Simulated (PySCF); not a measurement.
**How the method moves the bond dissociation enthalpies of chlorodimethylborane**

Structure: `CB(C)Cl` (C2H6BCl). Numbering: `[CH3:1][B:2]([CH3:3])[Cl:4]`

All levels share the PBE0-D3(BJ)/def2-SVP structures and the PBE0-D3(BJ)/def2-SVP thermal terms; only the single-point energies (PySCF) change. Values are bond dissociation enthalpies (298 K, kJ/mol).

| level | C1–H | C1–B2 | B2–Cl4 |
| --- | --- | --- | --- |
| M06-2X/def2-SVP | 393 | 445 | 529 |
| M06-2X/def2-TZVP | 395 | 434 | 521 |

The widest spread is that of C1–B2: 11 kJ/mol, from 434 to 445.

Known limits: spin-orbit coupling is left out of the energies, which matters for open shells on the heavier atoms.

---

## butyramide: bond dissociation enthalpies at several levels

Structure: `CCCC(N)=O` (C4H9NO). Atom numbers as in the mapped SMILES `[CH3:1][CH2:2][CH2:3][C:4]([NH2:5])=[O:6]`.

All levels share the PBE0-D3(BJ)/def2-SVP structures and the GFN2-xTB thermal terms; only the single-point energies (PySCF) change. Values are bond dissociation enthalpies (298 K, kJ/mol).

```csv
level,C2–C3,C3–C4,C1–C2,C3–H,C2–H
LC-ωPBE/def2-SVPD (grid 2),346,359,372,375,391
M06-2X/def2-TZVP,355,366,379,387,406
```

The widest spread is that of C2–H: 15 kJ/mol, from 391 to 406.

Caveats: the order of C1–C2 and C3–H is undecided: the gaps lie inside the method's error (some 10 kJ/mol, one structure a species); radicals beside a multiple bond are drawn in one resonance form, and their spin spreads.

---

**2-fluoro-2-methylpropane: bond dissociation enthalpies at several levels**

Structure: `CC(C)(C)F` (C4H9F). Numbering: `[CH3:1][C:2]([CH3:3])([CH3:4])[F:5]`

All levels share the PBE0-D3(BJ)/def2-SVP structures and the PBE0-D3(BJ)/def2-SVP thermal terms; only the single-point energies (PySCF) change. Values are bond dissociation enthalpies (298 K, kJ/mol).

```
                        level  C1–C2  C2–F5   time
PBE-D3(BJ)/def2-TZVP (grid 2)    361    487  110 s
   PBE0-D3(BJ)/6-31G (grid 2)    376    426   17 s
             M06-2X/def2-TZVP    377    487      –
```

Times are wall times for all single points of a level on 1 thread of Arm Neoverse N1, a shared host; the dash marks the run that also made the structures. PBE ran on a slower path of this set-up, which computes the density-fitting integrals anew in every SCF cycle while the other levels store them. So the times needn't show the usual order of cost, and those levels read slower than they are.

The widest spread is that of C2–F5: 61 kJ/mol, from 426 to 487.
